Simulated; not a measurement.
All-electron atom: Am II in [Rn] 5f7 7s1. Method: Dirac Kohn-Sham, BLYP, spin-unpolarised, spherical densities, point nucleus; open shells are shared between the two j in proportion to 2j + 1; computed with a radial shooting solver on a logarithmic mesh with Libxc functionals.

Normalised radial functions P(r) = r R(r) (large component), r in bohr:

r	6p1/2	6p3/2	5f7/2
0.0007287	0.0100	0.0007	0.0000
0.0009955	0.0130	0.0013	0.0000
0.001371	0.0173	0.0023	0.0000
0.001888	0.0232	0.0042	0.0000
0.0026	0.0315	0.0073	0.0000
0.003552	0.0428	0.0125	0.0000
0.004891	0.0590	0.0214	0.0000
0.006736	0.0810	0.0355	0.0000
0.009276	0.1092	0.0570	0.0001
0.01267	0.1407	0.0858	0.0003
0.01745	0.1698	0.1211	0.0010
0.02403	0.1792	0.1521	0.0029
0.0331	0.1429	0.1564	0.0085
0.04522	0.0415	0.1055	0.0227
0.06227	-0.1173	-0.0187	0.0566
0.08575	-0.2408	-0.1687	0.1263
0.1181	-0.1793	-0.2105	0.2428
0.1613	0.0971	-0.0343	0.3796
0.2222	0.3408	0.2464	0.4567
0.306	0.1597	0.2547	0.3394
0.4214	-0.3413	-0.1423	-0.0289
0.5756	-0.4776	-0.4523	-0.5032
0.7927	0.0837	-0.1662	-0.8479
1.092	0.7757	0.4950	-0.8906
1.503	0.9315	0.8649	-0.7061
2.054	0.6163	0.7332	-0.4635
2.828	0.2450	0.3814	-0.2564
3.895	0.0562	0.1215	-0.1201
5.364	0.0064	0.0212	-0.0444
7.328	0.0003	0.0018	-0.0118
10.09	0.0000	0.0000	-0.0018

6p1/2: eigenvalue -37.124 eV, 4 radial nodes at r = 0.0495, 0.147, 0.340, 0.766 bohr, <r> = 1.56 bohr, 90 % of the charge inside 2.25 bohr. 6p3/2: eigenvalue -26.507 eV, 4 radial nodes at r = 0.0598, 0.168, 0.383, 0.863 bohr, <r> = 1.82 bohr, 90 % of the charge inside 2.65 bohr. 5f7/2: eigenvalue -8.003 eV, 1 radial node at r = 0.413 bohr, <r> = 1.38 bohr, 90 % of the charge inside 2.30 bohr.

Run time: the run behind this took 0.26 s of wall time on one thread (processor not recorded).
